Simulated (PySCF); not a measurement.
C₆H₆O₂.
Atom-mapped SMILES: `[CH3:1][C:2](=[O:3])[c:4]1[cH:5][cH:6][o:7][cH:8]1` (hydrogens: H9, H10, H11 on C1; H12 on C5; H13 on C6; H14 on C8)

Structure used (GFN2-xTB), in Å, numbered top down from 1:
```xyz
14
C6H6O2 angstrom
C     -2.0840   -0.3303   -0.4709
C     -1.1900    0.6660    0.2243
O     -1.6120    1.6721    0.7486
C      0.2399    0.3335    0.2234
C      0.9089   -0.7951   -0.3388
C      2.2261   -0.6218   -0.0634
O      2.4245    0.5205    0.6221
C      1.2343    1.0912    0.7932
H     -1.9871   -1.3043    0.0040
H     -1.7872   -0.4251   -1.5132
H     -3.1176    0.0003   -0.4157
H      0.4696   -1.6138   -0.8690
H      3.0896   -1.2150   -0.2908
H      1.1844    2.0212    1.3241
```

Theory: B3LYP/def2-SVPD in PySCF (dipole) on a GFN2-xTB geometry, gas phase.

Take the most abundant isotopes and a rigid rotor. The values belong to one conformer with, in the numbering `[CH3:1][C:2](=[O:3])[c:4]1[cH:5][cH:6][o:7][cH:8]1`, C1–C2–C4–C5 0°.

Question: What are A, B and C (GHz)?

Answer: Ia = 101.91, Ib = 323.47, Ic = 422.24 u·Å²; 505379 MHz·u·Å²/I gives 4959, 1562 and 1197 MHz, that is A = 4.9593, B = 1.5624, C = 1.1969 GHz.

Question: Classify the top.

Answer: An asymmetric top; Ray's κ = -0.806.

Question: Is it planar, by Δ = Ic − Ia − Ib?

Answer: Not planar: Δ = Ic − Ia − Ib = -3.14 u·Å². For a rigid frame Δ = −2 Σ m c², so Σ m c² = 1.57 u·Å² lies off the ab plane, practically all of it from hydrogen. The atom farthest from that plane is 0.88 Å away.

Question: Give the other two planar moments, Paa and Pbb, and the rms extents of the mass along the axes.

Answer: Paa = Σ m a² = (Ib + Ic − Ia)/2 = 321.90 and Pbb = Σ m b² = (Ia + Ic − Ib)/2 = 100.34 u·Å². With the mass M = 110.04 u, the rms extents √(P/M) along a, b and c are 1.71, 0.95, 0.12 Å.

Question: Where do the levels up to J = 3 lie, in MHz?

Answer: Above 0(0,0):
J = 1: 1(0,1) 2759, 1(1,1) 6156, 1(1,0) 6522
J = 2: 2(0,2) 8250, 2(1,2) 11309, 2(1,1) 12406, 2(2,1) 22596, 2(2,0) 22624
J = 3: 3(0,3) 16417, 3(1,3) 19022, 3(1,2) 21213, 3(2,2) 30874, 3(2,1) 31013, 3(3,1) 48789, 3(3,0) 48791
Those of J = 1 are B + C, A + C and A + B.

Question: Predict some low-J microwave lines.

Answer: The dipole components are |μa| = 1.66 D, |μb| = 2.85 D, |μc| = 0.00 D; the mirror of this Cs structure is the ab plane, so μc vanishes by symmetry and there are no c-type lines. The squared components, which scale the intensities, stand as 0.34 : 1.00 (a : b). Some lines, for components of 0.1 D or more:

```
type  branch         J(Ka,Kc)    MHz  lower level (cm⁻¹)
   a       Q  5(2,3) ← 5(2,4)    923               1.855
   a       Q  2(1,1) ← 2(1,2)   1096               0.377
   a       Q  3(1,2) ← 3(1,3)   2191               0.635
   a       R  1(0,1) ← 0(0,0)   2759               0.000
   a       Q  4(1,3) ← 4(1,4)   3645               0.977
   b       R  3(0,3) ← 2(1,2)   5108               0.377
   a       R  2(1,1) ← 1(1,0)   5884               0.218
   a       R  3(2,2) ← 2(2,1)   8278               0.754
   b       Q  4(2,2) ← 4(1,3)   9377               1.098
   a       R  4(0,4) ← 3(0,3)  10767               0.548
   a       R  4(2,3) ← 3(2,2)  11015               1.030
   b       Q  2(2,1) ← 2(1,2)  11287               0.377
   a       R  5(1,5) ← 4(1,4)  12774               0.977
   a       R  5(4,2) ← 4(4,1)  13858               2.832
   a       R  5(4,1) ← 4(4,0)  13859               2.832
   b       R  5(1,5) ← 4(0,4)  14866               0.907
   b       R  2(2,0) ← 1(1,1)  16468               0.205
   b       Q  5(3,2) ← 5(2,3)  17247               1.886
   b       Q  3(3,0) ← 3(2,1)  17778               1.034
   b       R  4(3,2) ← 3(2,1)  28866               1.034
   b       R  4(3,1) ← 3(2,2)  29014               1.030
   b       R  5(4,2) ← 4(3,1)  38859               1.998
   b       R  5(4,1) ← 4(3,2)  38869               1.997
```

Question: Estimate the classical rotational partition function at 25 K, 200 K and 298.15 K.

Answer: Point group Cs, symmetry number σ = 1; q = (√π/σ)·√((kT/h)³/(ABC)), k/h = 20836.6 MHz/K: 6920 at 25 K, 157000 at 200 K, 285000 at 298.15 K.

Stationary, but not proved a minimum. Zero-point vibration and centrifugal distortion are left out. A rigid rotor knows nothing of internal rotation, which can split or shift real lines.

The run took 32 s on Arm Neoverse V1, one thread, shared host. This is the B3LYP/def2-SVPD job that gave the dipole, with the excitations it also computed.
